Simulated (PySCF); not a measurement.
PySCF 2.14 calculation with structure optimised with GFN2-xTB and NMR shieldings at PBE0/pcSseg-1/GIAO; rapidly exchanging positions averaged, isolated molecule, one conformer, non-relativistic Hamiltonian.

Scale: 1H (σ = 31.72 ppm), 13C (σ = 186.93 ppm) vs TMS (reference shieldings calculated alike). Shifts are as computed. Against solution values, carbons near 30 ppm lie about +3 ppm off and those near 130 ppm about +5 ppm. Of 1211 compounds with measured shifts, 218 miss one by over three times the rms of a fit or turn the order of signals round; such compounds aren't used in these exercises.

**Question.** Order these molecules by the shift of their most deshielded carbon, lowest δ first.
A. COc1cnncc1C=O
B. C=NC(=C)F
C. CCOCC=O

**Answer.** B (170.9 ppm, fully substituted alkene carbon), A (194.4 ppm, aldehyde carbonyl carbon), C (214.7 ppm, aldehyde carbonyl carbon).

**Question.** Order these molecules by the shift of their most shielded carbon-bound hydrogen, lowest δ first.
A. CCOCC=O
B. C/C=P/CC(F)(F)F
C. COc1cnncc1C=O
D. C=NC(=C)F

**Answer.** A (1.40 ppm, hydrogen on a methyl carbon), B (2.54 ppm, hydrogen on a methyl carbon), C (4.23 ppm, hydrogen on a methyl carbon bonded to O), D (5.07 ppm, hydrogen on a terminal =CH2 carbon).

**Question.** How many 13C and 1H signals does each give (equivalence by symmetry and fast rotation, but not about amide C–N or C=N bonds)? `C=NC(=C)F`, `CCOCC=O`, `COc1cnncc1C=O`, `C/C=P/CC(F)(F)F`

**Answer.** C=NC(=C)F: 3 C, 4 H; CCOCC=O: 4 C, 4 H; COc1cnncc1C=O: 6 C, 4 H; C/C=P/CC(F)(F)F: 4 C, 3 H.

Run times: 4 timed runs behind this (PBE0/pcSseg-1 NMR shielding; inputs of 9 to 16 atoms) took 5.4 to 56 s of wall time each, on one thread of various Arm Neoverse and Intel Xeon processors (where recorded). Some hosts were shared with other jobs.
